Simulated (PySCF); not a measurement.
Choosing a molecule for a target property.

All species are isolated and taken at one optimised geometry, non-relativistic unless stated; the electronic structure was computed with PySCF and density fitting.

Dipoles, sizes and rotational constants follow the conformer. The torsions of the flexible species, by atom-mapped SMILES:
- `[CH3:1][O:2][Si@H:3]([CH:4]=[O:5])/[N:6]=[C:7](/[CH3:8])[C:9]#[N:10]`: C1–O2–Si3–C4 -52°, O2–Si3–C4–O5 30°, O2–Si3–N6–C7 -2°
- `[CH2:1]=[CH:2][CH2:3][c:4]1[n:5][c:6]([O:7][SiH3:8])[n:9][o:10]1`: C1–C2–C3–C4 116°, C2–C3–C4–N5 86°, N5–C6–O7–Si8 0°
- `[F:1][CH2:2]/[CH:3]=[CH:4]\[SiH2:5][C@H:6]([SiH3:7])[CH2:8][Cl:9]`: F1–C2–C3–C4 2°, C3–C4–Si5–C6 178°, C4–Si5–C6–Si7 -66°, Si5–C6–C8–Cl9 179°
- `[CH3:1][O:2][C:3](=[O:4])[c:5]1[cH:6][n:7][cH:8][n:9]1[SiH3:10]`: C1–O2–C3–O4 0°, O2–C3–C5–C6 0°
- `[CH:1]#[C:2][SiH2:3][S:4][Si:5]([CH3:6])([CH3:7])[NH:8][CH3:9]`: C2–Si3–S4–Si5 -71°, Si3–S4–Si5–C6 53°, S4–Si5–N8–C9 -63°
- `[CH3:1][CH:2]([CH3:3])/[CH:4]=[CH:5]/[SiH2:6][SiH3:7]`: C1–C2–C4–C5 120°, C4–C5–Si6–Si7 112°

**Question.** Wanted: smallest rotational constant below 0.55 GHz (GFN2-xTB) and HOMO energy below -7.8 eV (PBE0/pcSseg-1), at GFN2-xTB geometries. Which candidate meets both?
A. `O([Si@@H](/N=C(/C)C#N)C=O)C`
B. `C=CCc1onc(O[SiH3])n1`
C. `COC(=O)c1cncn1[SiH3]`
D. `FC/C=C\[SiH2][C@H]([SiH3])CCl`

**Answer.** D. Computed values:
| species | smallest rotational constant | HOMO energy |
| --- | --- | --- |
| FC/C=C\[SiH2][C@H]([SiH3])CCl | 0.345 GHz | -7.90 eV |
| C=CCc1onc(O[SiH3])n1 | 0.512 GHz | -7.63 eV |
| O([Si@@H](/N=C(/C)C#N)C=O)C | 0.585 GHz | -6.93 eV |
| COC(=O)c1cncn1[SiH3] | 0.650 GHz | -7.21 eV |

**Question.** Wanted: dipole moment between 1.4 D and 2 D (PBE0/pcSseg-1) and HOMO–LUMO gap below 7.2 eV (PBE0/pcSseg-1), at GFN2-xTB geometries. Which candidate meets both?
A. `CO[Si@H](C=O)/N=C(/C)C#N`
B. `n1([SiH3])c(C(OC)=O)cnc1`
C. `C#C[SiH2]S[Si](C)(C)NC`
D. `CC(/C=C/[SiH2][SiH3])C`
E. `C=CCc1nc(O[SiH3])no1`
F. `FC/C=C\[SiH2][C@H]([SiH3])CCl`

**Answer.** C. Computed values:
```
                      species  dipole moment  HOMO–LUMO gap
       CC(/C=C/[SiH2][SiH3])C         1.27 D        7.12 eV
       C#C[SiH2]S[Si](C)(C)NC         1.61 D        6.45 eV
     CO[Si@H](C=O)/N=C(/C)C#N         2.58 D        4.57 eV
     n1([SiH3])c(C(OC)=O)cnc1         2.79 D        5.92 eV
         C=CCc1nc(O[SiH3])no1         3.28 D        6.85 eV
FC/C=C\[SiH2][C@H]([SiH3])CCl         3.91 D        7.30 eV
```

Cost: 6 timed runs behind this (PBE0/pcSseg-1 NMR shielding; inputs of 18 to 22 atoms) took 31 s to 2.3 min of wall time each (median 91 s), on one thread of various Arm Neoverse and Intel Xeon processors. The hosts were shared, so the times are rough.
